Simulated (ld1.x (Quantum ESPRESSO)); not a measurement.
## What one change does to a pseudopotential (Pa (Z = 91), TM)

ld1.x (Quantum ESPRESSO) 7.5 input, shortened:

```
&input
   title='Pa', zed=91., rel=1, dft='PZ', iswitch=3,
   config='[Rn] 5f2 6d1 7s0 7p0'
 /
 &inputp
   pseudotype=2, tm=.true., lloc=-1, rcloc=1.40,
   nlcc=.true., new_core_ps=.true., rcore=1.00
 /
4
7S  1  0   0.00   0.00  3.10  3.10  0.0
7P  2  1   0.00   0.00  3.75  3.75  0.0
6D  3  2   1.00   0.00  2.70  2.70  0.0
5F  4  3   2.00   0.00  1.65  1.65  0.0
 &test
   configts(1)='5f2 6d1 7s0 7p0'
 /
```

Change: all radii but the core radius scaled by about 1.35 (s 4.18, p 5.04, d 3.64, f 2.22 bohr); local potential all-electron potential smoothed inside 1.88 bohr (lloc = -1).

Cutoffs: the cutoffs (Ry, on a coarse ladder) from which the occupation-weighted sum of valence levels, in a spherical-Bessel basis at the reference potential, stays within 10 and 1 mRy of its value at 400 Ry; they do not see the model core or the augmentation charge, which bear on the density cutoff. Errors are all-electron minus pseudo energies relative to the spin-unpolarised reference configuration.

Problem. What does the change do?

Solution. The potential gets softer (90 Ry and 100 Ry → 60 Ry and 70 Ry); both files keep a bound ghost (p, s); the number of tests that count goes from 8 to 9; of the 8 tests that both files solve, the error grows in 2 and shrinks in 4 by more than 15 % and 0.3 meV (median size 40.1 → 59.6 meV). A larger radius leaves more room for a smooth pseudo-wave, so fewer plane waves are needed.

```csv
quantity,base,changed
"cutoff, loose",90 Ry,60 Ry
"cutoff, tight",100 Ry,70 Ry
loose cutoff by channel (10 mRy a level),"d 8 Ry, f 80 Ry","d 8 Ry, f 55 Ry"
bound ghosts,"s, p","s, p"
"tests counted (converged, no solver errors)",8 of 9,9 of 9
"error for 5f2 6d1 7s2 7p0, meV [ΔE -18.92 eV]",-27,+2.7
"error for 5f2 6d1 7s1 7p0, meV [ΔE -12.12 eV]",-11,-5.8
"error for 5f2 6d0 7s0 7p0, meV [ΔE 18.09 eV]",-134,-138
"error for 5f2 6d2 7s0 7p0, meV [ΔE -10.65 eV]",-49,-51
"error for 5f2 6d2 7s1 7p0, meV [ΔE -17.03 eV]",-55,-35
"error for 5f1 6d2 7s2 7p0, meV [ΔE -17.88 eV]",-497,-357
"error for 5f2 6d1 7s0 7p0 (spin-polarised), meV [ΔE -0.79 eV]",+31,+75
"error for 5f2 6d1 7s2 7p0 (spin-polarised), meV [ΔE -19.60 eV]",-3.8,+69
```

Base: Tests not counted: 5f2 6d0 7s2 7p1 (solver errors, printed error +491 meV). These tests converged, but a pseudo level misses the all-electron one widely, so the file describes the atom poorly there or has found another state: 5f1 6d2 7s2 7p0: 5f by 1.1 eV. Changed file: These tests converged, but a pseudo level misses the all-electron one widely, so the file describes the atom poorly there or has found another state: 5f2 6d0 7s0 7p0: empty 7s by 2.5 eV (a node warning on the way). A true bound ghost makes a file unfit for plane-wave use even where its test errors are small: the radial tests pick states by their node count and pass the ghost by.

Time and hardware: of two timed runs behind this, the shorter took 3.7 s of wall time and the longer 3.9 s, on one thread (processor not recorded).
